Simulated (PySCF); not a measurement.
Level of theory: PBE-D3(BJ)/def2-TZVP // r2SCAN-D4/def2-SVP (PySCF). Gas-phase values, no solvent. One relaxed conformer stands for a flexible species; it need not be the lowest. 

Reference species: [Cd(Br)2] (neutral, multiplicity 1).

| Item | Result |
|---|---|
| coordination number | 2 |
| mean distance from the central atom to its bonded neighbours | 2.404 Å |
| HOMO–LUMO gap | 3.99 eV |
| HOMO | -7.15 eV |

Changed species: [Cd(OCH3)(Br)] (1 of 2 OCH3 replaced by Br; the reference has 2 of 2 OCH3 replaced by Br).

Problem. Predict the effect on the coordination number, mean distance from the central atom to its bonded neighbours, HOMO–LUMO gap and HOMO.

Solution. the coordination number stays essentially unchanged; the mean distance from the central atom to its bonded neighbours decreases by 0.217 Å, to 2.187 Å; the HOMO–LUMO gap decreases by 0.79 eV, to 3.20 eV; the HOMO rises by 1.16 eV, to -5.99 eV.
